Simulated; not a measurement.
Values are calculated unless marked as measured or tabulated.
Problem. Valence configurations of Rf II (all share [Rn]). Code: a radial shooting solver on a logarithmic mesh with Libxc functionals. Model: scalar-relativistic Kohn-Sham, r2SCAN, spin-polarised, spherical densities, finite nucleus; open shells are filled with parallel spins first (spin-orbit coupling, left out, can overturn this in heavy ions); meta-GGA in the generalised Kohn-Sham scheme; Fermi nuclear charge, rms radius 5.95 fm (estimated from 0.836 A^(1/3) + 0.57 fm). Order these by energy: 5f13 6d1 7s2 7p1; 5f14 6d1 7s2; 5f14 7s2 7p1; 5f14 6d2 7s1; 5f14 6d1 7s1.5 7p0.5; 5f14 6d2 7p1; 5f14 6d1 7s1 7p1; 5f13.5 6d1 7s1.5 7p1; 5f14 6d1 7p2; 5f14 6d0.5 7s2 7p0.5.

Solution. From the lowest, in eV above it: 5f14 6d1 7s2 0.000; 5f14 6d2 7s1 1.603; 5f14 6d0.5 7s2 7p0.5 1.737; 5f14 6d1 7s1.5 7p0.5 2.738; 5f14 7s2 7p1 3.559; 5f14 6d1 7s1 7p1 4.877; 5f14 6d2 7p1 8.016; 5f14 6d1 7p2 11.521; 5f13.5 6d1 7s1.5 7p1 13.651; 5f13 6d1 7s2 7p1 23.422. NIST lists [Rn] 5f14 6d1 7s2 as the ground configuration; this level of theory agrees among the configurations tried. The energies are those of spherical high-spin densities, not of single terms.

Timing: 10 timed runs behind this needed 0.43 to 0.5 s of wall time each (median 0.46 s), on one thread (processor not recorded).
